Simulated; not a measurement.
Harmonic frequencies (cm⁻¹) at PBE0-D4/def2-TZVP from the program: 171, 368, 452, 593, 711, 726, 770, 812, 837, 894, 947, 957, 1027, 1091, 1133, 1162, 1294, 1390, 1424, 1440, 1760, 2675, 3087, 3135, 3170, 3264, 3637.

Q: Which molecule is it?
A. `NBC1C=C1`
B. `BC1(C)C=N1`
C. `CB1N=C1C`
D. `C=C1CBN1`

A: D.

Wall-clock times of runs on species here: PBE0-D4/def2-TZVP vibrational analysis (4 runs), 2 to 3.5 min each. They ran on 2 threads of various AMD EPYC, Arm Neoverse and Intel Xeon processors. Shared hosts; development build.
